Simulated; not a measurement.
The uranium ion U4+, configuration [Rn] 5f2. Method: scalar-relativistic Kohn-Sham, BLYP, spin-unpolarised, spherical densities, finite nucleus; Fermi nuclear charge, rms radius 5.8571 fm; computed with a radial shooting solver on a logarithmic mesh with Libxc functionals.

Normalised radial functions P(r) = r R(r), r in bohr:

```
   r/bohr * 5d (the largest magnitude, 1.15, reaches the edge; | marks zero)
 0.000544                             *
0.0008446                             *
 0.001311                             *
  0.00202                             *
 0.003137                             *
  0.00487                             *
 0.007562                             *
  0.01174                             *
  0.01809                             |*
  0.02808                             |  *
   0.0436                             |     *
   0.0677                             |         *
   0.1051                             |         *
   0.1632                           * |
   0.2514             *               |
   0.3904                       *     |
   0.6061                             |                     *
   0.9412                             |                          *
    1.461                             |          *
    2.251                             |*
    3.495                             *
    5.427                             *
```

5d: eigenvalue -136.99 eV, 2 radial nodes at r = 0.156, 0.427 bohr, <r> = 0.880 bohr, 90 % of the charge inside 1.28 bohr.

Time and hardware: the calculation behind this took 0.17 s of wall time on one thread (processor not recorded).
